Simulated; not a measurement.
System: GeO, charge 0, singlet. GeO (oxogermanium, SMILES [Ge]=[O]).
B3LYP-D3(BJ)/def2-TZVP minimum from the program:
```
Ge
O 1 1.6325
```

Hartree-Fock and CCSD(T) correlation energies in hartree. Open shells are spin-unrestricted; no spin-orbit coupling. Cores are frozen in correlated methods (noble-gas shells, and filled d and f shells in the p block). No relativity. The T1 diagnostic of GeO ([O]=[Ge], singlet) reaches 0.033 in the sets run.

| basis | X | E(HF) | E(corr, CCSD(T)) |
|---|---|---|---|
| cc-pVTZ | 3 | -2150.28672 | -0.35844 |
| cc-pVQZ | 4 | -2150.29687 | -0.38034 |
| cc-pV5Z | 5 | -2150.29894 | withheld |

Fit E(corr) = E∞ + A/X³ to X = 3 and 4, predict X = 5, and compare with the run.

A = (-0.35844 - (-0.38034))/(1/27 - 1/64) = 1.0228; E∞ = -0.38034 - A/64 = -0.39632; at X = 5, E∞ + A/125 = -0.38814. The run gave -0.38872, 0.58 mEh below the prediction. The same form on X = 4 and 5 gives E∞ = -0.39751, 1.19 mEh below the first estimate.
